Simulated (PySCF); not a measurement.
C3H7InO, SMILES [O](C)[InH][CH]=C.

Coordinates come from a B3LYP-D3(BJ)/def2-SVP optimisation. The structure was generated by enumeration; whether it is a known compound was not checked. The def2 effective core potentials stand for the cores of In; spin–orbit coupling is left out. Other conformers were not sampled.

Two levels are set side by side: PBE/def2-TZVP (PySCF) and CAM-B3LYP/def2-TZVP (PySCF). Same geometry, gas phase. Differences are taken from unrounded values.

```json
[
 {"quantity": "orbital gap (eV)", "CAM-B3LYP": "7.80"},
 {"quantity": "highest occupied level (eV)", "CAM-B3LYP": "-8.53"},
 {"quantity": "lowest empty level (eV)", "CAM-B3LYP": "-0.73"},
 {"quantity": "dipole moment (D)", "CAM-B3LYP": "2.35"},
 {"quantity": "mean polarisability (bohr³)", "CAM-B3LYP": "75.9"}
]
```

What does PBE give, and how far is it from CAM-B3LYP? (Estimate from the structure and the level; the computed values follow.)


```json
[
 {"quantity": "orbital gap (eV)", "PBE": "3.37", "PBE minus CAM-B3LYP": "-4.42"},
 {"quantity": "highest occupied level (eV)", "PBE": "-5.72", "PBE minus CAM-B3LYP": "2.81"},
 {"quantity": "lowest empty level (eV)", "PBE": "-2.35", "PBE minus CAM-B3LYP": "-1.61"},
 {"quantity": "dipole moment (D)", "PBE": "2.15", "PBE minus CAM-B3LYP": "-0.20"},
 {"quantity": "mean polarisability (bohr³)", "PBE": "81.2", "PBE minus CAM-B3LYP": "5.3"}
]
```

Without exact exchange PBE keeps part of each electron's self-repulsion, which lifts occupied levels and narrows the gap. Loosely held outer electrons make PBE densities more polarisable. Differences between two approximate levels are no errors against the true value.

Rough cost on one machine, each run with all the roots and properties that it gave: CAM-B3LYP against PBE within a factor of 2.
